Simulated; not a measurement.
An input meant for (EtCd-mu-OH)2 (C₄H₁₂Cd₂O₂) (charge 0, singlet).

```yaml
crystal:
  periodic: [false, false, false]
  atoms:
    - {symbol: C, position_ang: [-3.634219, 1.308632, 0.275686]}
    - {symbol: C, position_ang: [-4.008528, 1.196873, 1.756852]}
    - {symbol: C, position_ang: [3.747953, -0.674551, -0.741163]}
    - {symbol: C, position_ang: [3.832544, -2.174132, -1.042393]}
    - {symbol: Cd, position_ang: [-1.646695, 0.639904, -0.176068]}
    - {symbol: Cd, position_ang: [1.765607, 0.016087, -0.300207]}
    - {symbol: O, position_ang: [-0.185769, -0.486355, -1.250404]}
    - {symbol: O, position_ang: [0.304252, 1.139132, 0.776815]}
    - {symbol: H, position_ang: [-4.336924, 0.732293, -0.360775]}
    - {symbol: H, position_ang: [-3.688131, 2.362484, -0.070857]}
    - {symbol: H, position_ang: [-3.979944, 0.148124, 2.120332]}
    - {symbol: H, position_ang: [-5.038293, 1.574604, 1.950225]}
    - {symbol: H, position_ang: [-3.325890, 1.780497, 2.409722]}
    - {symbol: H, position_ang: [-0.409601, -1.226115, -1.839126]}
    - {symbol: H, position_ang: [4.398430, -0.399342, 0.114766]}
    - {symbol: H, position_ang: [4.096866, -0.073370, -1.607560]}
    - {symbol: H, position_ang: [4.873723, -2.486314, -1.285154]}
    - {symbol: H, position_ang: [3.505835, -2.795836, -0.182152]}
    - {symbol: H, position_ang: [3.201573, -2.466721, -1.908256]}
    - {symbol: H, position_ang: [0.527211, 1.884107, 1.359708]}
basis:
  gaussian: {orbitals: def2-mTZVP}
magnetization: {spin_polarized: true, initial_magnetization: 0}
hamiltonian: {xc: {name: HF}}
correlation: {method: mp2, frozen_orbitals: {C: 0}}
scf: {omitted_lower_state_checks: [starts]}
output: {forces: true}
```

```sh
$ dft run in.yaml --threads 4 --pin off --events-out ev --progress --plain --max-ram 4787MiB
```

It prints (some lines left out):

```
Functional definition: HF
Error: "frozen_orbitals" has no count for Cd
```

In this input frozen orbitals are typed for one element alone, and the program wants a count for each (the count typed has to fit that element's core, too). The program refused the input.

The run behind this (20 atoms in its input) lasted 0.05 s of wall time on 4 threads of Arm Neoverse V1. The host was shared with other jobs. The program was a development build.
